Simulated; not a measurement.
**Energy profile**

The step: SnCl₂ + CH₄ → CH₂Cl₂Sn ([CH2][Sn]([Cl])[Cl]) + H₂; bonds formed: Sn1–C3, H2–H4; bonds broken: H2–C3, C3–H4 (atoms numbered as in the saddle structure below).

```
atom    x (Å)    y (Å)    z (Å)
 Sn1  -0.9765   1.2307  -0.4171
  H2   1.3890  -1.7184   0.6504
  C3   0.1721  -0.5609  -0.5302
  H4   0.9271  -1.0374   0.6265
 Cl5   0.4358   2.9728   0.2851
 Cl6  -2.4706   1.0399   1.3868
  H7  -0.4508  -1.4371  -0.7310
  H8   0.9739  -0.4896  -1.2706
```

Electronic energies by CCSD(T) at an estimated basis limit (MP2 extrapolated from triple and quadruple zeta, plus CCSD(T) − MP2 in triple zeta), on PBE0-D4/def2-TZVP structures; CH$_{4}$Cl$_{2}$Sn, closed shell; no counterpoise correction. Program: an electronic-structure code. Basis: def2-TZVPP and def2-QZVPP. Cores are frozen in the correlated methods. Filled d shells of the heavier atoms are correlated. Core potentials replace the inner electrons of the atoms past krypton. The def2 sets are not built for correlating such inner shells, so the correlated values are less sure here. Extrapolation: Hartree–Fock as exp(−7.88 √X), correlation as X^−2.97.

(1) Give the profile in kJ/mol, counted from the separated reactants. (An estimate is asked for; the value comes from the calculation.)

No T1 diagnostic of these runs exceeds 0.023. The restricted Hartree–Fock reference is unstable towards an unrestricted one at one or more of these structures. A large double-excitation amplitude points to some diradical character; no triplet was computed. The start structure is not quite a true minimum (one mode of 50i cm⁻¹).

Results:

(1) Computed:
```csv
point,kJ/mol
"separated: SnCl$_{2}$ (linked as [Cl][Sn][Cl]; Sn1, Cl5, Cl6; singlet) + CH$_{4}$ (H2, C3, H4, H7, H8; singlet)",0.0
start structure,-11.8
saddle,357.7
end structure,309.2
"separated: CH$_{2}$Cl$_{2}$Sn (linked as [CH2][Sn]([Cl])[Cl]; Sn1, C3, Cl5, Cl6, H7, H8; singlet) + H$_{2}$ (H2, H4; singlet)",311.1
```

For scale, one of the runs: CCSD(T)/def2-TZVPP, 221 basis functions (an equivalent command: `dft run in.yaml --threads 4`). The run took 2.6 min on 4 CPU threads (shared host), with 3.6 GiB of host memory at its peak.
